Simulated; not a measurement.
The numbers below are computed, except where a source is named.
Th XVIII, 73 electrons, occupied as [Xe] 4f14 5d5. Level of theory: scalar-relativistic Kohn-Sham, exchange-only LDA, spin-polarised, spherical densities, point nucleus; open shells are filled with parallel spins first (spin-orbit coupling, left out, can overturn this in heavy ions) (a radial shooting solver on a logarithmic mesh with Libxc functionals).

Normalised radial functions P(r) = r R(r), r in bohr:

r           5s up  5d down
0.002131   0.2194   0.0002
0.002442   0.2342   0.0003
0.002797   0.2484   0.0004
0.003205   0.2616   0.0006
0.003642   0.2725   0.0008
0.004173   0.2818   0.0011
0.004781   0.2877   0.0016
0.005477   0.2891   0.0023
0.006275   0.2849   0.0032
0.007132   0.2745   0.0045
0.008171   0.2553   0.0064
0.009362   0.2264   0.0091
0.01073    0.1864   0.0129
0.01229    0.1345   0.0181
0.01397    0.0747   0.0247
0.016      0.0001   0.0343
0.01833   -0.0838   0.0472
0.021     -0.1731   0.0645
0.02406   -0.2620   0.0871
0.02735   -0.3380   0.1142
0.03133   -0.4009   0.1503
0.0359    -0.4341   0.1945
0.04113   -0.4259   0.2469
0.04712   -0.3667   0.3063
0.05398   -0.2521   0.3698
0.06135   -0.0969   0.4287
0.07029    0.1042   0.4828
0.08053    0.3153   0.5178
0.09226    0.4974   0.5209
0.1057     0.6052   0.4790
0.1201     0.6015   0.3889
0.1376     0.4627   0.2352
0.1577     0.1909   0.0280
0.1807    -0.1687  -0.2128
0.207     -0.5337  -0.4522
0.2352    -0.7897  -0.6354
0.2695    -0.8778  -0.7392
0.3088    -0.7232  -0.7113
0.3538    -0.3364  -0.5342
0.4053     0.2027  -0.2210
0.4606     0.7351   0.1583
0.5278     1.1977   0.5854
0.6046     1.4545   0.9593
0.6927     1.4688   1.2100
0.7936     1.2766   1.2964
0.9093     0.9649   1.2181
1.033      0.6522   1.0279
1.184      0.3726   0.7621
1.356      0.1813   0.4962
1.554      0.0738   0.2804
1.78       0.0246   0.1352
2.024      0.0071   0.0579
2.318      0.0015   0.0194
2.656      0.0002   0.0052

5s up: eigenvalue -588.01 eV, 4 radial nodes at r = 0.0160, 0.0657, 0.170, 0.386 bohr, <r> = 0.680 bohr, 90 % of the charge inside 0.954 bohr. 5d down (empty): eigenvalue -374.62 eV, 2 radial nodes at r = 0.160, 0.438 bohr, <r> = 0.841 bohr, 90 % of the charge inside 1.20 bohr.

Run time: the calculation behind this took 0.3 s on one thread (processor not recorded).
